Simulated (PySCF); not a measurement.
Compound: C3H9NSi.
InChI=1S/C3H9NSi/c1-2-3-4-5/h2,4H,1,3H2,5H3

Torsions of this conformer, `[CH2:1]=[CH:2][CH2:3][NH:4][SiH3:5]`: C1–C2–C3–N4 -125°, C2–C3–N4–Si5 -145°.

The closed-shell ground state was solved at several levels (PySCF, density fitting, gas phase, non-relativistic). Geometry: PBE0-D3(BJ)/def2-SVP, one conformer, isolated molecule.

```json
{"level": "BLYP/pcSseg-1", "basis functions": "137", "total energy (Eh)": "-463.8408", "HOMO (eV)": "-5.34", "LUMO (eV)": "-0.85", "gap (eV)": "4.49", "dipole (D)": "0.90"}
{"level": "PBE0/aug-cc-pVDZ", "basis functions": "200", "total energy (Eh)": "-463.6374", "HOMO (eV)": "-6.80", "LUMO (eV)": "-0.25", "gap (eV)": "6.55", "dipole (D)": "0.86"}
{"level": "BP86/pcSseg-1", "basis functions": "137", "total energy (Eh)": "-463.9571", "HOMO (eV)": "-5.58", "LUMO (eV)": "-1.09", "gap (eV)": "4.49", "dipole (D)": "0.92"}
{"level": "KT2/pcSseg-1", "basis functions": "137", "total energy (Eh)": "-469.4153", "HOMO (eV)": "-5.56", "LUMO (eV)": "-1.03", "gap (eV)": "4.53", "dipole (D)": "0.88"}
{"level": "PBE0/def2-TZVP", "basis functions": "215", "total energy (Eh)": "-463.6974", "HOMO (eV)": "-6.84", "LUMO (eV)": "-0.07", "gap (eV)": "6.77", "dipole (D)": "0.93"}
{"level": "wB97X-D/pcSseg-1", "basis functions": "137", "total energy (Eh)": "-463.8658", "HOMO (eV)": "-8.69", "LUMO (eV)": "1.84", "gap (eV)": "10.53", "dipole (D)": "0.92"}
{"level": "LDA/pcSseg-1", "basis functions": "137", "total energy (Eh)": "-461.1903", "HOMO (eV)": "-5.57", "LUMO (eV)": "-1.24", "gap (eV)": "4.33", "dipole (D)": "0.89"}
{"level": "B97-D/pcSseg-1", "basis functions": "137", "total energy (Eh)": "-463.7932", "HOMO (eV)": "-5.47", "LUMO (eV)": "-0.88", "gap (eV)": "4.59", "dipole (D)": "0.90"}
{"level": "B3LYP/pcSseg-1", "basis functions": "137", "total energy (Eh)": "-463.9608", "HOMO (eV)": "-6.58", "LUMO (eV)": "-0.19", "gap (eV)": "6.39", "dipole (D)": "0.90"}
{"level": "B97-2/pcSseg-1", "basis functions": "137", "total energy (Eh)": "-463.8771", "HOMO (eV)": "-6.56", "LUMO (eV)": "-0.01", "gap (eV)": "6.55", "dipole (D)": "0.90"}
{"level": "PBE0/6-31G", "basis functions": "67", "total energy (Eh)": "-463.5136", "HOMO (eV)": "-6.38", "LUMO (eV)": "0.41", "gap (eV)": "6.79", "dipole (D)": "0.79"}
```

Q: Estimate the row for mPW1PW91/pcSseg-1, a basis of 137 functions; the other rows only guide the guess.

A: Total energy -463.8962 Eh, HOMO -6.85 eV, LUMO 0.02 eV, gap 6.87 eV, dipole 0.90 D.

Q: Over all these levels, which gives the widest orbital gap and which the narrowest?

A: wB97X-D/pcSseg-1 (range-separated hybrid) has the widest, 10.53 eV, and LDA/pcSseg-1 (LDA) the narrowest, 4.33 eV. The two share the basis. From the narrowest to the widest the HOMO moves by -3.12 eV and the LUMO by +3.08 eV.

Q: How much does the basis alone move the frontier levels among the 3 PBE0 rows?

A: The HOMO by 0.46 eV and the LUMO by 0.66 eV. By rising basis size (HOMO, LUMO in eV): 6-31G -6.38, 0.41; aug-cc-pVDZ -6.80, -0.25; def2-TZVP -6.84, -0.07.

Q: In the pcSseg-1 basis, how does the gap go with the fixed share of exact exchange?

A: LDA (0 %) 4.33 eV; BLYP (0 %) 4.49 eV; BP86 (0 %) 4.49 eV; KT2 (0 %) 4.53 eV; B97-D (0 %) 4.59 eV; B3LYP (20 %) 6.39 eV; B97-2 (21 %) 6.55 eV; mPW1PW91 (25 %) 6.87 eV. Each rise in the share widens the gap here.

Q: How far do the dipole and the HOMO energy spread over the levels?

A: The dipole runs from 0.79 to 0.93 D (mean 0.89 D) and the HOMO from -8.69 to -5.34 eV.

Note: B97-D and wB97X-D ran without an empirical dispersion term, which enters the total energy and its gradient alone.

Time and hardware: 12 timed runs behind this (inputs of 14 atoms) took 4.6 to 23 s of wall time each (median 13 s), on one thread of Arm Neoverse V2. For example: PBE0/6-31G NMR shielding, 4.6 s; mPW1PW91/pcSseg-1 NMR shielding, 7.7 s; wB97X-D/pcSseg-1 NMR shielding, 9.7 s; B97-D/pcSseg-1 NMR shielding, 14 s; KT2/pcSseg-1 NMR shielding, 14 s; PBE0/def2-TZVP NMR shielding, 23 s. Each time covers all that its run computed. The hosts were shared with other jobs, which can slow a run.
